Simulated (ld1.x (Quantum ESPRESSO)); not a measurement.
Scattering properties, RRKJ potential for Nd (Z = 60)

| Property | Result |
| --- | --- |
| Element | Nd (Z = 60) |
| Generator | ld1.x (Quantum ESPRESSO) 7.5 |
| Type | norm-conserving RRKJ (Kleinman–Bylander form) |
| Functional | LDA (PZ) |
| Relativity | scalar-relativistic |
| Frozen core | [Kr] 4d10 |
| Valence charge | 14 |
| Reference configuration | 4f3 5s2 5p6 5d1 6s2 6p0 |
| Partial waves | 5s (bound): rc 1.70 bohr; 5p (bound): rc 1.90 bohr; 5d (bound): rc 2.70 bohr; 4f (bound): rc 1.25 bohr |
| Local potential | all-electron potential smoothed inside 1.95 bohr (lloc = -1) |
| Core correction | Bessel-smoothed model core inside 0.85 bohr |
| rho0 | 0.02 |

Occupied shells without a wave of their own: 6s. They enter only through the test configuration that unscreens the potential, and ld1.x also counts them in the model core charge.

The phase is arctan(r·u′/u) with u = r·R(r), unwrapped; energies in Ry, scanned from -5 to 5 Ry. A pole is an energy at which the radial function vanishes at the test radius. The pseudo phase is shifted by a multiple of π to meet the all-electron one at the reference energy, and phase errors are pseudo minus all-electron; the curves can meet again beyond the range given. Levels narrower than the energy grid can be missing from the lists of poles.

```
channel  radius (bohr)  reference energy (Ry)  poles, all-electron  poles, pseudo  unbroken range about the reference energy with phases within 0.05 rad  phase error 1 Ry above the reference energy (rad)
      s           2.96                  -3.22          -3.15, 2.73    -3.15, 2.51                                                              below 0.1                                             -0.000
      p           2.96                  -1.82          -1.62, 4.00    -1.62, 3.86                                                              below 1.0                                             -0.001
      d           2.96                  -0.23                 0.59           0.59                                                              below 2.5                                             -0.001
      f           2.96                  -0.52          -0.48, 3.29    -0.48, 3.56                                                              below 1.0                                             +0.009
```

ld1.x takes every shell without a wave as core, so the model core holds the 6s electrons as well and exchange and correlation see them twice. This cancels in the reference configuration, but the file is broken for other ones, and its errors say nothing about a proper core correction.

Phases in the d channel:

| E (Ry) | all-electron | pseudo |
| --- | --- | --- |
| -5.00 | 1.415 | 1.415 |
| -4.48 | 1.405 | 1.405 |
| -3.96 | 1.393 | 1.393 |
| -3.44 | 1.378 | 1.378 |
| -2.92 | 1.359 | 1.359 |
| -2.40 | 1.331 | 1.331 |
| -1.88 | 1.289 | 1.289 |
| -1.36 | 1.211 | 1.211 |
| -0.84 | 1.001 | 1.001 |
| -0.32 | -0.293 | -0.293 |
| 0.20 | -1.402 | -1.403 |
| 0.72 | -1.606 | -1.607 |
| 1.24 | -1.713 | -1.716 |
| 1.76 | -1.823 | -1.829 |
| 2.28 | -2.012 | -2.036 |
| 2.80 | -2.599 | -2.743 |
| 3.32 | -3.922 | -4.051 |
| 3.84 | -4.381 | -4.430 |
| 4.36 | -4.533 | -4.564 |
| 4.88 | -4.610 | -4.635 |

Time and hardware: the calculation behind this took 2.4 s (wall time) on one thread (processor not recorded).
